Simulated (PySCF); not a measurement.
These 2 structures share the formula C6H7O3P. Method: PBE0-D3(BJ)/def2-SVP geometry optimisation, gas phase in PySCF. One conformer each; no zero-point energy, no entropy. No frequencies were run at this level. Point groups hold within 0.08 Å.

Question: Order them by energy at this level, lowest first, and give relative energies in kcal/mol.
A. `[CH3:1][O:2][C:3](=[O:4])[c:5]1[o:6][cH:7][c:8]([CH3:9])[p:10]1` with C1–O2–C3–O4 0°, O2–C3–C5–O6 179°
B. `[CH3:1][O:2][C:3](=[O:4])[c:5]1[p:6][cH:7][o:8][c:9]1[CH3:10]` with C1–O2–C3–O4 0°, O2–C3–C5–P6 1°

Answer: B (0.0), A (5.1).

```json
{"SMILES": "COC(=O)c1pcoc1C", "E (Eh)": "-798.80417", "E rel (kcal/mol)": "0.0", "dipole (D)": "0.39", "point group": "near Cs", "A, B, C (MHz)": "1949, 922.2, 630.9"}
{"SMILES": "COC(=O)c1occ(C)p1", "E (Eh)": "-798.79606", "E rel (kcal/mol)": "5.1", "dipole (D)": "2.03", "point group": "near Cs", "A, B, C (MHz)": "3104, 681.0, 562.5"}
```

Question: How do the relative energies change in single points at PBE0/pcSseg-1 (no added dispersion term) on the same geometries?

Answer: 
```csv
SMILES,PBE0-D3(BJ)/def2-SVP (kcal/mol),PBE0/pcSseg-1 (kcal/mol),shift
COC(=O)c1pcoc1C,0.0,0.0,0.0
COC(=O)c1occ(C)p1,5.1,4.7,-0.4
```

Each column counts from its own lowest isomer. The order is unchanged; the largest shift is 0.4 kcal/mol.

Wall-clock times with 17 atoms in the input: PBE0/pcSseg-1 NMR shielding (2 runs), 38 to 42 s each; PBE0-D3(BJ)/def2-SVP geometry optimisation (2 runs), 1.9 to 3.1 min each. They ran on one thread of Arm Neoverse V2. The times give a sense of scale, and aren't a controlled comparison. The hosts were shared with other jobs, which can slow a run.
